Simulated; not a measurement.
`[CH3][W]([NH2])(=[O])=[S]`. Charge 0, multiplicity 1. W takes the def2 core potential. Geometry: relaxed with PBE0-D4/def2-TZVP. It is one conformer, not always the lowest.

```xyz
10

C    -1.079   -1.000   -0.513
W     0.668    0.175   -0.362
N     0.606    1.081    1.339
O     1.947   -0.941   -0.429
S     0.620    1.524   -2.022
H    -1.074   -1.555   -1.454
H    -1.114   -1.714    0.315
H    -1.969   -0.366   -0.484
H     0.273    2.027    1.459
H     1.120    0.769    2.151
```

Question: What is the dipole moment at PBE/def2-TZVPP? (Estimate.)

Answer: Computed: 4.14 D, with components (-1.71, 0.68, 3.71) D in this frame, pointing from negative to positive charge.

Question: And with r2SCAN, B3LYP, ωB97M-V? (Best estimate.)

Answer: The calculation gave: r2SCAN 4.28 D, B3LYP 4.22 D, ωB97M-V 4.25 D.

Question: Give the Mulliken charges with PBE, r2SCAN, ωB97M-V in def2-TZVPP. (An estimate is asked.)

Answer: Computed: 
```
atom    PBE  r2SCAN  ωB97M-V
  C1  -0.44   -0.41    -0.55
  W2   0.70    0.89     0.82
  N3  -0.39   -0.46    -0.38
  O4  -0.33   -0.39    -0.38
  S5  -0.27   -0.30    -0.24
  H6   0.13    0.10     0.15
  H7   0.11    0.09     0.13
  H8   0.12    0.09     0.14
  H9   0.19    0.19     0.16
 H10   0.18    0.19     0.15
```

B3LYP here is the variant with VWN-RPA as its local correlation; programs differ in this.

Wall times of runs on this molecule (10 atoms): PBE0-D4/def2-TZVPP single point, 3 s; B97M-V/def2-TZVPP single point, 9.5 s; wB97M-V/def2-TZVPP single point, 13 s; PBE0-D4/def2-TZVP relaxation, 25 s; PBE0-D4/def2-TZVP vibrational analysis, 2.4 min. They ran on 4 threads of Arm Neoverse V2. The hosts were shared with other jobs. The program was a development build.
